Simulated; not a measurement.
Al(F)(Cl)2(OH2) (AlCl2FH2O), SMILES O.[F][Al]([Cl])[Cl] (of its parts, which are bonded in the computed structure), neutral, multiplicity 1.

Geometry: ωB97X-D3(BJ)/def2-SVP.

Two levels are set side by side: PBE/def2-SVPD and CAM-B3LYP/def2-SVPD. Energy differences of separate SCF runs at the same geometry; the states with an electron removed or added have multiplicity 2 and 2. Differences are taken from unrounded values.

| quantity | CAM-B3LYP |
|---|---|
| vertical ionisation energy (eV) | 11.46 |
| vertical singlet–triplet gap (eV) | 7.42 |

Q: What does PBE give, and how far is it from CAM-B3LYP? (An estimate is asked for; the answer gives what the named calculation found.)

A: 
```csv
quantity,PBE,PBE minus CAM-B3LYP
vertical ionisation energy (eV),10.71,-0.75
vertical singlet–triplet gap (eV),6.36,-1.05
```
